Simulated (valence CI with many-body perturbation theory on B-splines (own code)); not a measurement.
Results of a calculation; reference values are marked as such.
## Hyperfine factors and g values of Hs²⁷⁺

Level of theory: configuration interaction combined with many-body perturbation theory (CI+MBPT): three valence electrons over a frozen Dirac-Fock core [Xe] 4f14 5d10, radial functions for each j: 8 s, 8 p, 9 d, 9 f, 6 g, 3 h, 2 i, with the one-electron correlation potential Σ1 (screened to all orders), the two-electron term Σ2, the three-electron term Σ3, Breit, model QED; selected single and double excitations, second order for the rest (own B-spline code, finite nucleus).

The last digits are not significant, and no measured levels were compared; by estimate large intervals hold to a few tenths of a per cent, small ones and those within an open d or f shell to about a per cent. Core correlation moves these levels by up to 10000 cm⁻¹, and in measured spectra 5 to 20 % of such shifts remained as error; rates that hang on mixing are uncertain with them. The start configuration was taken from a lighter ion of the sequence.

A/g_I is the dipole constant over the nuclear g factor μ/I (μ in nuclear magnetons, uniformly magnetised nucleus), B/Q the quadrupole constant per barn. Both hold the static response of the core; the bare values leave it out. Large factors of s and p1/2 electrons are usually good to 5 to 10 %; those of open d and f shells near neutrality can be off by tens of per cent, and small factors of p3/2, d and f electrons come from cancelling terms and can be off by a factor of two or in sign, in half-filled shells by more. B is blank for J = 1/2, where it vanishes, and for nearly pure S terms. Energies count from the lowest level.

Levels are named by their leading jj configuration (3d3/2^4 stands for four electrons in 3d with j = 3/2), which in mixed levels can hold well under half, so a name can repeat and another be missing. Letters in brackets count levels of one name in rising energy.

| Level | E (eV) | g | A/g_I (MHz) | A/g_I bare | B/Q (MHz/b) | B/Q bare |
| --- | --- | --- | --- | --- | --- | --- |
| (5f5/2^3) J=9/2 | 0.000 | 0.804 | 5350 | 4730 | 845 | 700 |
| (5f5/2^2 6s) J=7/2 | 2.710 | 0.701 | -156000 | -148000 | 5380 | 4180 |
| (5f5/2^3) J=3/2 | 2.973 | 0.783 | 5400 | 4610 | -447 | -380 |
| (5f5/2^2 6s) J=9/2 | 3.792 | 0.984 | 154000 | 146000 | 5530 | 4290 |
| (5f5/2^2 6s) J=3/2 | 4.567 | 0.504 | -284000 | -270000 | -2200 | -1670 |
| (5f5/2^3) J=5/2 | 4.717 | 0.794 | 5420 | 4710 | 1010 | 798 |
| (5f5/2^2 6s) J=5/2 | 5.389 | 1.054 | 274000 | 260000 | -3230 | -2470 |
| (5f5/2^2 5f7/2) J=11/2 [a] | 5.653 | 0.978 | 3260 | 3620 | 2140 | 1480 |
| (5f5/2^2 5f7/2) J=9/2 [a] | 7.380 | 1.002 | 3000 | 3680 | -2010 | -1560 |
| (5f5/2^2 5f7/2) J=13/2 | 8.303 | 1.022 | 2750 | 3520 | 6070 | 4290 |
| (5f5/2^2 5f7/2) J=5/2 [a] | 8.347 | 0.997 | 3000 | 3390 | -3650 | -2750 |
| (5f5/2^2 5f7/2) J=3/2 [a] | 8.404 | 1.313 | -755 | 1720 | -1970 | -1610 |
| (5f5/2^2 5f7/2) J=7/2 [a] | 8.633 | 0.999 | 3040 | 3660 | -4570 | -3420 |
| (5f5/2 6s^2) J=5/2 | 8.889 | 0.824 | 4070 | 4240 | 6160 | 4860 |
| (5f5/2 5f7/2 6s) J=11/2 [a] | 9.348 | 1.124 | 123000 | 118000 | 7060 | 5100 |
| (5f5/2 5f7/2 6s) J=9/2 [a] | 9.733 | 1.052 | -12100 | -10600 | 4400 | 3070 |
| (5f5/2^2 5f7/2) J=7/2 [b] | 9.784 | 1.067 | 2180 | 2920 | 2350 | 1570 |
| (5f5/2^2 5f7/2) J=15/2 | 9.883 | 1.044 | 2480 | 3480 | 10600 | 7450 |
| (5f5/2^2 6s) J=1/2 | 9.899 | 2.308 | 1370000 | 1300000 |  |  |
| (5f5/2 5f7/2 6s) J=7/2 [a] | 9.993 | 1.173 | 97300 | 93400 | -740 | -782 |
| (5f5/2^2 5f7/2) J=1/2 | 10.871 | 0.255 | 12100 | 9830 |  |  |
| (5f5/2^2 5f7/2) J=3/2 [b] | 10.896 | 1.060 | 2380 | 3500 | 1320 | 1110 |
| (5f5/2^2 5f7/2) J=5/2 [b] | 10.920 | 1.130 | 1520 | 3060 | 4190 | 3160 |
| (5f5/2 5f7/2 6s) J=9/2 [b] | 10.939 | 1.066 | 58300 | 56100 | 3380 | 2480 |
| (5f5/2^2 5f7/2) J=11/2 [b] | 11.053 | 1.051 | 2360 | 3230 | 4180 | 2740 |
| (5f5/2 5f7/2 6s) J=5/2 [a] | 11.088 | 1.016 | -130000 | -123000 | -1240 | -1100 |
| (5f5/2 5f7/2 6s) J=7/2 [b] | 11.497 | 0.988 | -52400 | -49100 | -11.1 | -55.3 |
| (5f5/2^2 5f7/2) J=9/2 [b] | 11.850 | 1.103 | 1760 | 2920 | 4180 | 2830 |
| (5f5/2 5f7/2 6s) J=13/2 | 12.512 | 1.164 | 114000 | 109000 | 11600 | 8330 |
| (5f5/2 5f7/2^2) J=13/2 [a] | 12.848 | 1.031 | 2620 | 3090 | 5300 | 3830 |
| (5f5/2 5f7/2 6s) J=3/2 [a] | 13.204 | 1.362 | 12300 | 13000 | 2770 | 1920 |
| (5f5/2 5f7/2 6s) J=5/2 [b] | 13.207 | 1.272 | 238000 | 227000 | -3620 | -2810 |
| (5f5/2 5f7/2 6s) J=11/2 [b] | 13.628 | 0.981 | -101000 | -95100 | 12700 | 9340 |
| (5f5/2 5f7/2^2) J=9/2 [a] | 14.305 | 1.074 | 2140 | 3150 | -3010 | -2150 |
| (5f5/2 5f7/2^2) J=7/2 [a] | 14.479 | 1.141 | 1590 | 2590 | 2320 | 1620 |
| (5f5/2 5f7/2 6s) J=3/2 [b] | 14.522 | 1.270 | 172000 | 165000 | -2360 | -1760 |
| (5f5/2 5f7/2^2) J=15/2 | 14.703 | 1.076 | 2080 | 2980 | 8620 | 6080 |
| (5f5/2 5f7/2^2) J=11/2 [a] | 14.903 | 1.085 | 1950 | 2740 | 1340 | 786 |
| (5f5/2 5f7/2^2) J=7/2 [b] | 14.940 | 1.093 | 2240 | 2960 | 2100 | 1500 |
| (5f5/2 5f7/2^2) J=3/2 [a] | 15.164 | 1.264 | -197 | 1270 | -814 | -501 |

Run time: a run of the calculation behind this needed 2.9 min of wall time on one thread of Intel Xeon Platinum 8488C (Sapphire Rapids). The host was shared with other jobs, which can slow a run.
